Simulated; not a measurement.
The numbers below are computed, except where a source is named.
Sc3+, configuration [Ar] (the NIST ground configuration). Level of theory: Dirac Kohn-Sham, revPBE, spin-unpolarised, spherical densities, finite nucleus; Fermi nuclear charge, rms radius 3.5459 fm (a radial shooting solver on a logarithmic mesh with Libxc functionals).

Unscreened Slater integrals over Kohn-Sham orbitals (eV). Large and small components are both included.

\begin{tabular}{lr}
integral & value \\ \hline
F0(3p3/2,3p3/2) & 21.710 \\
F2(3p3/2,3p3/2) & 10.972 \\
F0(3p3/2,3p1/2) & 21.776 \\
G2(3p3/2,3p1/2) & 11.000 \\
F0(3p3/2,3s1/2) & 22.421 \\
G1(3p3/2,3s1/2) & 14.953 \\
F0(3p3/2,2p3/2) & 29.432 \\
F2(3p3/2,2p3/2) & 5.6570 \\
G0(3p3/2,2p3/2) & 2.2348 \\
G2(3p3/2,2p3/2) & 2.3038 \\
F0(3p1/2,3p1/2) & 21.842 \\
F0(3p1/2,3s1/2) & 22.493 \\
G1(3p1/2,3s1/2) & 15.003 \\
F0(3p1/2,2p3/2) & 29.595 \\
G2(3p1/2,2p3/2) & 2.3072 \\
F0(3s1/2,3s1/2) & 23.214 \\
F0(3s1/2,2p3/2) & 30.800 \\
G1(3s1/2,2p3/2) & 2.4882 \\
F0(2p3/2,2p3/2) & 80.713 \\
F2(2p3/2,2p3/2) & 37.807 \\
\end{tabular}

Cost: the run behind this took 0.06 s of wall time on one thread of AMD EPYC 7R43. The host was shared with other jobs.
